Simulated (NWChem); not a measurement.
System: InH4SCl; SMILES of its parts S.[InH2][Cl]

Input file for NWChem:

```
start job
memory heap 200 mb stack 900 mb global 1100 mb
geometry units angstroms noautoz
  In     0.778786     0.265156    -0.047649
  H      1.660884     0.173945    -1.515958
  H      1.206807     0.200253     1.615085
  Cl    -1.371640     1.324572    -0.365404
  S     -0.706584    -2.170548    -0.226929
  H     -1.017679    -2.194796     1.088068
  H     -1.678069    -1.260530    -0.502845
end
basis spherical
  In library def2-svp
  H library def2-svp
  Cl library def2-svp
  S library def2-svp
end
ecp
  In library def2-ecp
end
dft
  xc xwpbe 0.80 cpbe96 1.0 hfexch 1.00
  cam 0.2 cam_alpha 0.2 cam_beta 0.8
  iterations 150
  vectors input atomic output neutral.movecs
end
task dft energy
charge 1
dft
  odft
  mult 2
  vectors input atomic output cation.movecs
end
task dft energy
```

Geometry: optimised at PBE0/def2-SVP. def2 effective core potentials on In; no spin-orbit coupling.

Ions are spin-unrestricted doublets at the neutral geometry; other ion states weren't tried.

Question: Give the results of this calculation. (LRC-wPBEh/def2-SVP with def2 effective core potentials on In, vertical spin-unrestricted ions.) Quantities: vertical ionisation energy, ΔSCF (eV); −ε(HOMO) (eV).

Answer: 
```json
{
 "vertical ionisation energy, ΔSCF (eV)": "10.10",
 "−ε(HOMO) (eV)": "9.55"
}
```
